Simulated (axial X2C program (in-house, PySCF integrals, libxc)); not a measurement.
**TsO: from the spin-free to the two-component result**

Calculated with an in-house all-electron X2C program for linear molecules (integrals from PySCF). Spin-free means the one-electron spin-free X2C Hamiltonian; two-component (2c) means X2C with spin–orbit coupling and atomic mean-field two-electron Coulomb and Gaunt terms, so the difference of the two also holds small scalar two-electron terms. Basis: Ts dyall-v2z [12s14p10d6f], O dyall-v2z [5s5p1d] (cores contracted in-house); Gaussian nuclei, density fitting, unrestricted open shells. Masses: Ts 294 u (mass number), O 15.995 u.

Spin-free state: M_S = 1/2, Λ = 1 (beyond evenly filled blocks: π+α, π+β, π-α); fragments Ts + O.

```tsv
level	Re (Å)	ωe (cm⁻¹)	De (eV)	μ (D)
BLYP	2.156	550.1	2.371	-4.10
TPSSh	2.121	581.2	1.840	-4.03
```

Dipoles are positive if O is the positive end.

Problem. Within this multiplet, which Ω should lie lowest by the rule for regular and inverted multiplets?

Solution. The open π shell holds three electrons, one hole, so the multiplet is inverted: Ω = Λ + 1/2 = 3/2. The PBE0 2c search agrees.

Two-component determinant lowest at the distance of the search:

Ω = 3/2 (⟨Sz⟩ = 0.56, ⟨Lz⟩ = 0.94 at BLYP); fragments Ts + O.

```tsv
level	Re (Å)	ωe (cm⁻¹)	De (eV)	μ (D)
BLYP	2.239	479.7	2.560	-5.84
TPSSh	2.195	514.0	1.960	-5.95
```

Problem. From the two tables, how do the constants change at the BLYP level (2c against spin-free)?

Solution. At the BLYP level Re rises by 0.083 Å and ωe goes down by 70.4 cm⁻¹; De is not compared, since the atomic limits differ or miss part of their spin–orbit lowering.

Occupations by symmetry block were frozen at the best pattern of an incomplete PBE0 search. Dissociation energies refer to the lowest single-determinant-based atoms at the same level and basis. Density functionals use the spin component along the axis (collinear). The 2c atoms are single determinants rather than J levels; their spin–orbit lowering is only partly caught, and De is too large by that part. This holds for BLYP, TPSSh. The functionals have no current-density term, which raises determinants with orbital currents, atoms included. The determinant is spin-polarised beyond a pure state at some levels (its spin-free form has ⟨S²⟩ too high), which makes Re and μ there less reliable.

Cost: 4 timed runs behind this (inputs of 2 atoms) needed 3.5 to 12 s of wall time each, on one thread of Intel Xeon at 2.3 GHz. The hosts were shared with other jobs, which can slow a run.
